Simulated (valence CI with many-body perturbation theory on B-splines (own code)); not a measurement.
# Forbidden lines of Pa XIX

Method: configuration interaction combined with many-body perturbation theory (CI+MBPT): five valence electrons over a frozen Dirac-Fock core [Xe] 4f14, radial functions for each j: 7 s, 7 p, 8 d, 6 f, 4 g, 1 h, with the one-electron correlation potential Σ1 (screened to all orders), the two-electron term Σ2, the three-electron term Σ3, Breit, model QED; selected single and double excitations, second order for the rest (own B-spline code, finite nucleus).

No measured spectrum was set against this ion. As an estimate, terms of the open shell hold to 2 to 4 % of their energy, and close levels can change places. Among the levels kept, up to 280 cm⁻¹ of a level comes from second order outside the variational space, and about a tenth of that is noise between levels of different J, which matters for small intervals. The list stops below the first excitations out of the core. Only levels of the ground parity were solved; by the run's estimate the other parity begins above the list, which can be wrong where configurations are misplaced.

Lines 51 to 100 of 120 in falling wavelength, among levels below 588350 cm⁻¹, chosen from the decays that carry over 1 % of a level's rate. Wavelengths and rates use the calculated energies, so an error of 3000 cm⁻¹ moves a line at 139.8 nm by 4.2 % and its rate by three times that or more. Electric multipoles are in the length gauge, E1 and E2 with the static RPA response of the core. Weak lines are less certain than strong ones. Lines between different terms over intervals too small for the method are left out, as are lines whose strength nearly cancels.

Levels are named by their leading jj configuration (3d3/2^4 stands for four electrons in 3d with j = 3/2), which in mixed levels can hold well under half, so a name can repeat and another be missing. Letters in brackets count levels of one name in rising energy.

| λ vac (nm) | Upper | Lower | Type | A (s⁻¹) | Branch % |
| --- | --- | --- | --- | --- | --- |
| 139.8 | (5d3/2 5d5/2^4) J=5/2 [a] | (5d3/2^2 5d5/2^3) J=7/2 [a] | M1 | 4.27e+03 | 18.6 |
| 139.3 | (5d3/2^3 5d5/2^2) J=7/2 [a] | (5d3/2^4 5d5/2) J=5/2 | M1 | 2.85e+03 | 96.6 |
| 138.9 | (5d3/2^2 5d5/2^3) J=5/2 [a] | (5d3/2^3 5d5/2^2) J=5/2 [a] | M1 | 1.23e+04 | 90.3 |
| 138.1 | (5d3/2^2 5d5/2^3) J=13/2 | (5d3/2^3 5d5/2^2) J=11/2 | M1 | 1.02e+03 | 99.0 |
| 135.4 | (5d3/2^3 5d5/2^2) J=3/2 [a] | (5d3/2^4 5d5/2) J=5/2 | M1 | 7.47e+03 | 100.0 |
| 132.7 | (5d3/2^2 5d5/2^3) J=3/2 [a] | (5d3/2^3 5d5/2^2) J=3/2 [a] | M1 | 6.44e+03 | 44.4 |
| 131.5 | (5d3/2 5d5/2^4) J=3/2 [a] | (5d3/2^2 5d5/2^3) J=5/2 [b] | M1 | 2.59e+03 | 12.4 |
| 129.6 | (5d3/2^2 5d5/2^3) J=5/2 [b] | (5d3/2^3 5d5/2^2) J=3/2 [a] | M1 | 1.07e+03 | 14.2 |
| 128.4 | (5d3/2 5d5/2^4) J=3/2 [a] | (5d3/2^2 5d5/2^3) J=3/2 [a] | M1 | 8.02e+03 | 38.4 |
| 128.2 | (5d3/2^2 5d5/2^3) J=7/2 [b] | (5d3/2^3 5d5/2^2) J=5/2 [b] | M1 | 1.29e+02 | 4.7 |
| 126.2 | (5d3/2^2 5d5/2^3) J=3/2 [b] | (5d3/2^3 5d5/2^2) J=1/2 | M1 | 7.62e+02 | 18.1 |
| 126.1 | (5d3/2^2 5d5/2^3) J=5/2 [b] | (5d3/2^3 5d5/2^2) J=7/2 [a] | M1 | 2.25e+03 | 29.6 |
| 125.9 | (5d3/2^2 5d5/2^3) J=9/2 [b] | (5d3/2^3 5d5/2^2) J=9/2 | M1 | 5.72e+03 | 55.7 |
| 125.2 | (5d3/2^2 5d5/2^3) J=5/2 [c] | (5d3/2^3 5d5/2^2) J=5/2 [b] | M1 | 1.63e+02 | 1.6 |
| 123.6 | (5d3/2 5d5/2^4) J=7/2 [a] | (5d3/2^2 5d5/2^3) J=9/2 [a] | M1 | 5.65e+03 | 34.3 |
| 122.1 | (5d3/2^2 5d5/2^3) J=7/2 [b] | (5d3/2^3 5d5/2^2) J=9/2 | M1 | 1.51e+03 | 54.6 |
| 121.5 | (5d3/2 5d5/2^4) J=3/2 [a] | (5d3/2^2 5d5/2^3) J=1/2 [a] | M1 | 6.58e+03 | 31.5 |
| 121.3 | (5d3/2^3 5d5/2^2) J=9/2 | (5d3/2^4 5d5/2) J=5/2 | E2 | 3.50e+00 | 17.3 |
| 120.7 | (5d3/2^2 5d5/2^3) J=7/2 [c] | (5d3/2^3 5d5/2^2) J=7/2 [b] | M1 | 2.20e+03 | 37.3 |
| 120.6 | (5d3/2^2 5d5/2^3) J=3/2 [b] | (5d3/2^3 5d5/2^2) J=5/2 [b] | M1 | 1.40e+03 | 33.2 |
| 119.6 | (5d3/2 5d5/2^4) J=5/2 [a] | (5d3/2^2 5d5/2^3) J=5/2 [a] | M1 | 1.50e+04 | 65.5 |
| 119.0 | (5d3/2^2 5d5/2^3) J=7/2 [a] | (5d3/2^3 5d5/2^2) J=5/2 [a] | M1 | 1.57e+03 | 22.6 |
| 117.1 | (5d3/2^2 5d5/2^3) J=9/2 [b] | (5d3/2^3 5d5/2^2) J=11/2 | M1 | 1.90e+03 | 18.5 |
| 116.1 | (5d3/2 5d5/2^4) J=11/2 | (5d3/2^2 5d5/2^3) J=9/2 [a] | M1 | 2.45e+03 | 17.7 |
| 115.8 | (5d3/2^3 5d5/2^2) J=5/2 [b] | (5d3/2^4 5d5/2) J=5/2 | M1 | 9.83e+01 | 14.7 |
| 115.8 | (5d3/2^3 5d5/2^2) J=5/2 [b] | (5d3/2^4 5d5/2) J=5/2 | E2 | 2.18e+01 | 3.3 |
| 115.5 | (5d3/2^2 5d5/2^3) J=1/2 [b] | (5d3/2^3 5d5/2^2) J=1/2 | M1 | 3.06e+03 | 36.0 |
| 115.3 | (5d3/2 5d5/2^4) J=7/2 [a] | (5d3/2^2 5d5/2^3) J=7/2 [a] | M1 | 4.97e+03 | 30.1 |
| 112.9 | (5d3/2 5d5/2^4) J=11/2 | (5d3/2^2 5d5/2^3) J=11/2 | M1 | 8.23e+03 | 59.6 |
| 111.1 | (5d3/2^3 5d5/2^2) J=1/2 | (5d3/2^4 5d5/2) J=5/2 | E2 | 8.94e+00 | 7.1 |
| 111.0 | (5d3/2^2 5d5/2^3) J=9/2 [b] | (5d3/2^3 5d5/2^2) J=7/2 [a] | M1 | 1.79e+03 | 17.4 |
| 110.6 | (5d3/2^2 5d5/2^3) J=3/2 [c] | (5d3/2^2 5d5/2^3) J=5/2 [a] | M1 | 7.25e+01 | 1.8 |
| 109.0 | (5d3/2^2 5d5/2^3) J=7/2 [c] | (5d3/2^3 5d5/2^2) J=5/2 [b] | M1 | 1.14e+03 | 19.3 |
| 108.3 | (5d3/2^2 5d5/2^3) J=5/2 [c] | (5d3/2^3 5d5/2^2) J=3/2 [a] | M1 | 1.58e+03 | 15.9 |
| 108.0 | (5d3/2^2 5d5/2^3) J=7/2 [b] | (5d3/2^3 5d5/2^2) J=7/2 [a] | M1 | 9.78e+01 | 3.5 |
| 105.9 | (5d3/2^2 5d5/2^3) J=5/2 [c] | (5d3/2^3 5d5/2^2) J=7/2 [a] | M1 | 4.04e+03 | 40.6 |
| 105.0 | (5d3/2^3 5d5/2^2) J=7/2 [b] | (5d3/2^4 5d5/2) J=5/2 | M1 | 1.82e+02 | 82.4 |
| 104.8 | (5d3/2^2 5d5/2^3) J=3/2 [b] | (5d3/2^3 5d5/2^2) J=3/2 [a] | M1 | 1.51e+03 | 35.9 |
| 104.6 | (5d3/2^2 5d5/2^3) J=7/2 [c] | (5d3/2^3 5d5/2^2) J=9/2 | M1 | 2.33e+03 | 39.5 |
| 104.5 | (5d3/2^2 5d5/2^3) J=5/2 [d] | (5d3/2^2 5d5/2^3) J=5/2 [a] | M1 | 2.92e+03 | 30.1 |
| 104.3 | (5d3/2^2 5d5/2^3) J=9/2 [c] | (5d3/2^3 5d5/2^2) J=7/2 [b] | M1 | 2.31e+03 | 67.3 |
| 104.3 | (5d3/2^2 5d5/2^3) J=3/2 [c] | (5d3/2^3 5d5/2^2) J=3/2 [b] | M1 | 1.28e+03 | 32.5 |
| 102.1 | (5d3/2^2 5d5/2^3) J=3/2 [a] | (5d3/2^3 5d5/2^2) J=5/2 [a] | M1 | 4.87e+03 | 33.6 |
| 101.2 | (5d3/2 5d5/2^4) J=7/2 [a] | (5d3/2^2 5d5/2^3) J=5/2 [a] | M1 | 6.73e+02 | 4.1 |
| 98.83 | (5d3/2^2 5d5/2^3) J=5/2 [d] | (5d3/2^3 5d5/2^2) J=3/2 [b] | M1 | 1.98e+03 | 20.4 |
| 97.31 | (5d3/2^2 5d5/2^3) J=1/2 [b] | (5d3/2^3 5d5/2^2) J=3/2 [a] | M1 | 5.08e+03 | 59.9 |
| 96.34 | (5d3/2 5d5/2^4) J=3/2 [a] | (5d3/2^2 5d5/2^3) J=5/2 [a] | M1 | 1.89e+03 | 9.1 |
| 88.46 | (5d3/2^2 5d5/2^3) J=7/2 [b] | (5d3/2^3 5d5/2^2) J=5/2 [a] | M1 | 3.92e+01 | 1.4 |
| 87.30 | (5d3/2^2 5d5/2^3) J=9/2 [c] | (5d3/2^3 5d5/2^2) J=11/2 | M1 | 6.52e+02 | 18.9 |
| 87.02 | (5d3/2^2 5d5/2^3) J=5/2 [c] | (5d3/2^3 5d5/2^2) J=5/2 [a] | M1 | 1.11e+02 | 1.1 |

The run behind this took 7.1 min on one thread of Arm Neoverse V2. The host was shared, so the time is rough.
